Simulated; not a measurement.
```xyz
25

C    -0.1179   -1.1811   -3.1452
C    -0.2965   -1.4024   -1.6558
C    -1.7422   -1.7285   -1.3283
C     0.6659   -2.4604   -1.1479
O     0.0592   -0.0951   -1.0971
C     0.0203    0.1057    0.2011
O    -0.2800   -0.6666    1.0711
O     0.3900    1.3798    0.4090
C     0.4437    1.8845    1.6734
C     0.8139    3.1690    1.8993
C     0.8159    3.5339    3.2728
C     0.4511    2.5497    4.1299
Se    0.0419    0.9644    3.2500
H     0.9122   -0.9005   -3.3713
H    -0.3557   -2.0986   -3.6859
H    -0.7789   -0.3876   -3.4979
H    -1.8835   -1.8908   -0.2611
H    -2.0317   -2.6376   -1.8594
H    -2.3985   -0.9202   -1.6576
H     1.6974   -2.1662   -1.3529
H     0.5481   -2.6273   -0.0786
H     0.4713   -3.3995   -1.6698
H     1.0795    3.8379    1.0914
H     1.0899    4.5277    3.6050
H     0.3845    2.6097    5.2057
```

Total charge 0; spin multiplicity 1.

(1) List the PBE0/def2-TZVPP orbital energies in eV. (An estimate is asked.)

Results:

(1) The program gave: Occupied: -12362.00, -1584.76, -1421.79, -1421.76, -1421.73, -524.78, -524.22, -522.66, -283.20, -280.53, -280.52, -278.62, -278.24, -278.18, -278.15, -278.09, -278.09, -215.19, -158.76, -158.64, -158.53, -58.76, -58.74, -58.63, -58.54, -58.53, -32.66, -30.25, -29.18, -24.07, -23.30, -20.86, -20.06, -19.83, -19.81, -18.66, -16.98, -15.38, -14.98, -14.62, -14.52, -14.20, -13.63, -13.05, -12.91, -12.25, -11.88, -11.81, -11.27, -11.21, -10.92, -10.62, -10.57, -10.24, -10.05, -9.89, -9.70, -9.43, -9.06, -8.35, -6.82, -6.32. Lowest empty: -0.38, 0.64, 0.95, 0.97, 1.84, 1.85, 2.08, 2.12.
